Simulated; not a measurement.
Reactions of `BN(C)BC`.

Isolated molecules relaxed with PBE0-D4/def2-TZVP; ΔE leaves out vibrations. CCSD(T)/CBS is the MP2 limit (def2-TZVPP, def2-QZVPP) plus CCSD(T) − MP2 in def2-TZVPP, frozen cores. This one scheme is used for every species. For Ga outer-core shells are correlated without core-valence functions, which leaves a few kJ/mol of doubt a bond. Scalar relativity is left out up to krypton. Each species was taken in one conformer, which may not be the lowest. Close contacts that the SMILES don't draw, and that count in the energies: O···B 1.66 Å in `BC(C)(C)O`.

**Question.** Order these by ΔE at CCSD(T)/CBS, lowest first. (Estimate.)
A. `BN(C)BC` + `NC[SiH2]F` → `CBCN` + `BN(C)[SiH2]F`
B. `BN(C)BC` + `[NH2][GaH2]` → `B[NH][GaH2]` + `CBNC`
C. `BN(C)BC` + `BC(C)(C)F` → `BC(B)(C)F` + `CBN(C)C`
D. `BN(C)BC` + `N[SiH2][SiH2][SiH3]` → `CB[SiH2]N` + `BN(C)[SiH2][SiH3]`
E. `BN(C)BC` + `BC(C)(C)O` → `BC(B)(C)O` + `CBN(C)C`
F. `BN(C)BC` + `CNC` → `CBN(C)C` + `BNC`
G. `BN(C)BC` + CH₃OH → `BOC` + `CBNC`
H. `BN(C)BC` + `N[SiH](S)Cl` → `CS[SiH](N)Cl` + `BN(B)C`

**Answer.** F (-0.58 eV), G (-0.49 eV), B (-0.31 eV), A (+0.34 eV), H (+0.63 eV), D (+0.93 eV), C (+1.46 eV), E (+1.58 eV).

Largest T1 diagnostic: 0.014, for `[NH2][GaH2]`.

Wall times of runs on species here (6 to 15 atoms): PBE0-D4/def2-TZVPP single point (22 runs), 0.45 to 5.5 s each on 2 to 4 threads; CCSD(T)/def2-TZVPP single point (22 runs), 2.7 s to 18 min each on 2 to 4 threads, plus one NVIDIA H100 GPU for 2 of the runs. They ran on various AMD EPYC and Arm Neoverse processors (where recorded). Some hosts and some GPUs were shared with other jobs. The program was a development build.
